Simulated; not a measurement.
Species: Nb. Configuration: [Kr] 4d3 5s1 5d1 (not the ground configuration).

Calculated with a radial shooting solver on a logarithmic mesh with Libxc functionals: scalar-relativistic Kohn-Sham, PBEsol, spin-polarised, spherical densities, finite nucleus; open shells are filled with parallel spins first (spin-orbit coupling, left out, can overturn this in heavy ions); Fermi nuclear charge, rms radius 4.324 fm.

Energy parts (eV):
part                       energy
total                 -103875.054
kinetic                106942.533
electron-nucleus      -250076.818
Hartree                 42426.578
exchange-correlation    -3167.348

Orbitals (lengths in bohr, moments of r in powers of bohr; <r^-3> diverges for s and p1/2; r(max) is where P^2 peaks; r(90%) holds 90 % of the orbital's charge):
orbital  occ.  eigenvalue (eV)  r(90%)     <r^2>   <r^-3>   r(max)
1s up       1        -18802.07  0.0647  0.001759        -  0.02350
1s down     1        -18802.06  0.0647  0.001759        -  0.02350
2s up       1        -2635.664   0.244   0.02947        -   0.1333
2s down     1        -2635.372   0.244   0.02947        -   0.1333
2p up       3        -2354.612   0.224   0.02320     2344   0.1065
2p down     3        -2354.391   0.224   0.02320     2345   0.1065
3s up       1        -444.7337   0.656    0.2255        -   0.3958
3s down     1        -444.5471   0.656    0.2255        -   0.3958
3p up       3        -352.9000   0.675    0.2318    383.8   0.3895
3p down     3        -352.6937   0.675    0.2317    383.7   0.3895
3d up       5        -202.6807   0.695    0.2264    50.50   0.3343
3d down     5        -202.3836   0.694    0.2261    50.50   0.3344
4s up       1         -65.2502    1.69     1.522        -    1.032
4s down     1         -63.5329    1.68     1.502        -    1.028
4p up       3         -41.3734    1.93     1.935    52.41    1.124
4p down     3         -39.4082    1.91     1.900    53.75    1.117
4d up       3          -9.2205    3.11     4.565    3.306    1.470
4d down     0          -6.7299    3.08     4.457    3.465    1.443
5s up       1          -8.2396    4.70     11.73        -    2.816
5d up       1          -0.7806    14.7     113.5  0.07881    9.183

The highest occupied level is 5d up at -0.781 eV. The configuration is held as typed, so some empty levels lie below it. The electron density at the nucleus is 8.394e+04 e/bohr^3 (large components only). The density falls to 0.001 e/bohr^3 at r = 4.44 bohr. The spin density at the nucleus is 11.52 e/bohr^3 (1s 0.05, 2s -0.44, 3s 0.21, 4s -2.06, 5s 13.75).

The calculation behind this took 0.29 s of wall time on one thread (processor not recorded).
